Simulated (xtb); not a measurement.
xtb input (GFN2-xTB):

```bash
xtb mol.xyz --gfn 2 --sp --chrg 0 --uhf 1
```
mol.xyz:
```
17

C     -0.70583532    -0.33943831    -0.62108635
C     -1.31256885     1.00222907    -0.84455458
C     -1.56391205    -1.44235629    -0.10568798
C      0.78327126    -0.43214677    -0.45764110
C      1.21904126     0.03817444     0.90834876
C      1.92910642     1.13401479     1.14449805
H     -1.44425902     1.55450737     0.09915756
H     -0.68483800     1.62736178    -1.48407883
H     -2.30166850     0.92289885    -1.30256073
H     -2.54093458    -1.45266235    -0.59589390
H     -1.76262143    -1.34169259     0.97397010
H     -1.09662913    -2.41959310    -0.24911506
H      1.10487247    -1.46952661    -0.60024141
H      1.28530552     0.17629335    -1.21612667
H      0.87671746    -0.56398314     1.74582389
H      2.18570081     1.44071763     2.15060960
H      2.28373809     1.76281735     0.33519465
```

Output:

```
           -------------------------------------------------
          |                Calculation Setup                |
           -------------------------------------------------

           -------------------------------------------------
          |                 G F N 2 - x T B                 |
           -------------------------------------------------

        Reference                      10.1021/acs.jctc.8b01176
      * Hamiltonian:
        H0-scaling (s, p, d)           1.850000    2.230000    2.230000
        zeta-weighting                 0.500000
      * Dispersion:
        s8                             2.700000
        a1                             0.520000
        a2                             5.000000
        s9                             5.000000
      * Repulsion:
        kExp                           1.500000    1.000000
        rExp                           1.000000
      * Coulomb:
        alpha                          2.000000
        third order                    shell-resolved
        anisotropic                    true
        a3                             3.000000
        a5                             4.000000
        cn-shift                       1.200000
        cn-exp                         4.000000
        max-rad                        5.000000

          ...................................................
          :                      SETUP                      :
          :.................................................:
          :  # basis functions                  35          :
          :  # atomic orbitals                  35          :
          :  # shells                           23          :
          :  # electrons                        35          :
          :  max. iterations                   250          :
          :  Hamiltonian                  GFN2-xTB          :
          :  restarted?                      false          :
          :  GBSA solvation                  false          :
          :  PC potential                    false          :
          :  electronic temp.          300.0000000     K    :
          :  accuracy                    1.0000000          :
          :  -> integral cutoff          0.2500000E+02      :
          :  -> integral neglect         0.1000000E-07      :
          :  -> SCF convergence          0.1000000E-05 Eh   :
          :  -> wf. convergence          0.1000000E-03 e    :
          :  Broyden damping             0.4000000          :
          :  net charge                          0          :
          :  unpaired electrons                  1          :
          ...................................................

 iter      E             dE          RMSdq      gap      omega  full diag
   1    -18.6178770 -0.186179E+02  0.305E+00    2.62       0.0  T
   2    -18.6484679 -0.305909E-01  0.172E+00    2.52       1.0  T
   3    -18.6461200  0.234784E-02  0.877E-01    2.30       1.0  T
   4    -18.6485487 -0.242864E-02  0.496E-01    2.39       1.0  T
   5    -18.6508392 -0.229049E-02  0.603E-02    2.39       1.0  T
   6    -18.6508405 -0.127555E-05  0.277E-02    2.38       1.0  T
   7    -18.6508417 -0.123904E-05  0.543E-03    2.39       4.5  T
   8    -18.6508419 -0.239055E-06  0.119E-03    2.39      20.5  T
   9    -18.6508419 -0.182319E-08  0.256E-04    2.39      94.7  T
  10    -18.6508419 -0.165258E-09  0.112E-04    2.39     215.8  T

   *** convergence criteria satisfied after 10 iterations ***

         #    Occupation            Energy/Eh            Energy/eV
      -------------------------------------------------------------
         1        2.0000           -0.6192175             -16.8498
       ...           ...                  ...                  ...
        12        2.0000           -0.4600881             -12.5196
        13        2.0000           -0.4483744             -12.2009
        14        2.0000           -0.4402400             -11.9795
        15        2.0000           -0.4291508             -11.6778
        16        2.0000           -0.4259602             -11.5910
        17        2.0000           -0.3935326             -10.7086
        18        1.0000           -0.2837976              -7.7225 (HOMO)
        19                         -0.1961096              -5.3364 (LUMO)
        20                          0.0917234               2.4959
        21                          0.1191489               3.2422
        22                          0.1229574               3.3458
        23                          0.1388974               3.7796
       ...                                ...                  ...
        35                          0.6057823              16.4842
      -------------------------------------------------------------
                  HL-Gap            0.0876880 Eh            2.3861 eV
             Fermi-level           -0.2893093 Eh           -7.8725 eV

 SCC (total)                   0 d,  0 h,  0 min,  0.007 sec
 SCC setup                      ...        0 min,  0.000 sec (  1.340%)
 Dispersion                     ...        0 min,  0.000 sec (  1.180%)
 classical contributions        ...        0 min,  0.000 sec (  0.453%)
 integral evaluation            ...        0 min,  0.001 sec ( 13.906%)
 iterations                     ...        0 min,  0.003 sec ( 47.929%)
 molecular gradient             ...        0 min,  0.002 sec ( 33.304%)
 printout                       ...        0 min,  0.000 sec (  1.668%)

         :::::::::::::::::::::::::::::::::::::::::::::::::::::
         ::                     SUMMARY                     ::
         :::::::::::::::::::::::::::::::::::::::::::::::::::::
         :: total energy             -18.351571262971 Eh    ::
         :: gradient norm              0.014303934102 Eh/a0 ::
         :: HOMO-LUMO gap              2.386112261509 eV    ::
         ::.................................................::
         :: SCC energy               -18.650806736434 Eh    ::
         :: -> isotropic ES            0.003830743779 Eh    ::
         :: -> anisotropic ES          0.005924676727 Eh    ::
         :: -> anisotropic XC          0.013382842012 Eh    ::
         :: -> dispersion             -0.009984061240 Eh    ::
         :: repulsion energy           0.299235473464 Eh    ::
         :: add. restraining           0.000000000000 Eh    ::
         :: total charge              -0.000000000000 e     ::
         :::::::::::::::::::::::::::::::::::::::::::::::::::::

           -------------------------------------------------
          |                Property Printout                |
           -------------------------------------------------

    * Orbital Energies and Occupations

         #    Occupation            Energy/Eh            Energy/eV
      -------------------------------------------------------------
         1        2.0000           -0.6192175             -16.8498
       ...           ...                  ...                  ...
         6        2.0000           -0.5322011             -14.4819
         7        2.0000           -0.5051788             -13.7466
         8        2.0000           -0.4954923             -13.4830
         9        2.0000           -0.4900277             -13.3343
        10        2.0000           -0.4782660             -13.0143
        11        2.0000           -0.4646525             -12.6438
        12        2.0000           -0.4600881             -12.5196
        13        2.0000           -0.4483744             -12.2009
        14        2.0000           -0.4402400             -11.9795
        15        2.0000           -0.4291508             -11.6778
        16        2.0000           -0.4259602             -11.5910
        17        2.0000           -0.3935326             -10.7086
        18        1.0000           -0.2837976              -7.7225 (HOMO)
        19                         -0.1961096              -5.3364 (LUMO)
        20                          0.0917234               2.4959
        21                          0.1191489               3.2422
        22                          0.1229574               3.3458
        23                          0.1388974               3.7796
        24                          0.1560567               4.2465
        25                          0.1781743               4.8484
        26                          0.1856612               5.0521
        27                          0.1958703               5.3299
        28                          0.2070714               5.6347
        29                          0.2149565               5.8493
       ...                                ...                  ...
        35                          0.6057823              16.4842
      -------------------------------------------------------------
                  HL-Gap            0.0876880 Eh            2.3861 eV
             Fermi-level           -0.2893093 Eh           -7.8725 eV

     #   Z          covCN         q      C6AA      α(0)
     1   6 C        2.937    -0.030    28.742     8.792
     2   6 C        3.751    -0.099    22.460     6.758
     3   6 C        3.751    -0.098    22.440     6.756
     4   6 C        3.806    -0.058    21.605     6.617
     5   6 C        2.887    -0.024    28.599     8.768
     6   6 C        2.834    -0.096    30.411     9.037
     7   1 H        0.923     0.042     2.422     2.434
     8   1 H        0.924     0.038     2.474     2.460
     9   1 H        0.924     0.038     2.475     2.460
    10   1 H        0.924     0.038     2.478     2.462
    11   1 H        0.923     0.042     2.426     2.436
    12   1 H        0.924     0.037     2.490     2.468
    13   1 H        0.924     0.039     2.459     2.452
    14   1 H        0.924     0.040     2.444     2.445
    15   1 H        0.925     0.028     2.620     2.531
    16   1 H        0.925     0.031     2.575     2.510
    17   1 H        0.925     0.032     2.551     2.498

 Mol. C6AA /au·bohr⁶  :       2270.214044
 Mol. C8AA /au·bohr⁸  :      49846.772764
 Mol. α(0) /au        :         73.882896

Wiberg/Mayer (AO) data.
largest (>0.10) Wiberg bond orders for each atom

 ---------------------------------------------------------------------------
     #   Z sym  total        # sym  WBO       # sym  WBO       # sym  WBO
 ---------------------------------------------------------------------------
     1   6 C    3.373 --     3 C    1.064     2 C    1.063     4 C    1.027
     2   6 C    3.997 --     1 C    1.063     8 H    0.979     9 H    0.976
                             7 H    0.946
     3   6 C    3.997 --     1 C    1.064    12 H    0.979    10 H    0.976
                            11 H    0.945
     4   6 C    3.997 --     1 C    1.027     5 C    0.987    14 H    0.965
                            13 H    0.958
     5   6 C    3.986 --     6 C    1.963     4 C    0.987    15 H    0.967
     6   6 C    3.990 --     5 C    1.963    17 H    0.976    16 H    0.975
     7   1 H    0.996 --     2 C    0.946
     8   1 H    0.998 --     2 C    0.979
     9   1 H    0.998 --     2 C    0.976
    10   1 H    0.998 --     3 C    0.976
    11   1 H    0.996 --     3 C    0.945
    12   1 H    0.999 --     3 C    0.979
    13   1 H    0.998 --     4 C    0.958
    14   1 H    0.998 --     4 C    0.965
    15   1 H    0.999 --     5 C    0.967
    16   1 H    0.999 --     6 C    0.975
    17   1 H    0.999 --     6 C    0.976
 ---------------------------------------------------------------------------

Topologies differ in total number of bonds
Writing topology from bond orders to xtbtopo.mol

molecular dipole:
                 x           y           z       tot (Debye)
 q only:       -0.148      -0.067      -0.063
   full:       -0.184      -0.035       0.051       0.492
molecular quadrupole (traceless):
                xx          xy          yy          xz          yz          zz
Note: The following floating-point exceptions are signalling: IEEE_UNDERFLOW_FLAG IEEE_DENORMAL
normal termination of xtb
 q only:       -0.083      -0.067       0.460      -0.497      -0.492      -0.377
  q+dip:       -0.677       1.017       1.031      -0.876      -1.038      -0.354
   full:       -0.302       0.297       0.721      -0.825      -0.868      -0.419

           -------------------------------------------------
          | TOTAL ENERGY              -18.351571262971 Eh   |
          | GRADIENT NORM               0.014303934102 Eh/α |
          | HOMO-LUMO GAP               2.386112261509 eV   |
           -------------------------------------------------

------------------------------------------------------------------------
------------------------------------------------------------------------
 total:
 SCF:
```
